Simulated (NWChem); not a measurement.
|  | SMILES | formula | geometry optimised at |
|---|---|---|---|
| A | [NH]=[W](=[O])([OH])[F] | WNH2O2F | PBE-D3(BJ)/def2-SVP |
| B | [Cl][MoH4][Cl] | MoH4Cl2 | PBE0/def2-SVP |
| C | [O]=[W](=[O])([SH])[Cl] | WHSO2Cl | PBE0/def2-SVP |
| D | [Cl][PbH] | PbHCl, singlet | PBE0/def2-SVP |

Question: Rank by dipole moment, lowest first, as NWChem gives it at r2SCAN/def2-SVP; def2 core potentials past Kr. Flexible species stand in one conformer each, which need not be the lowest.

Answer: B (0.68 D), C (2.52 D), A (3.22 D), D (3.64 D)
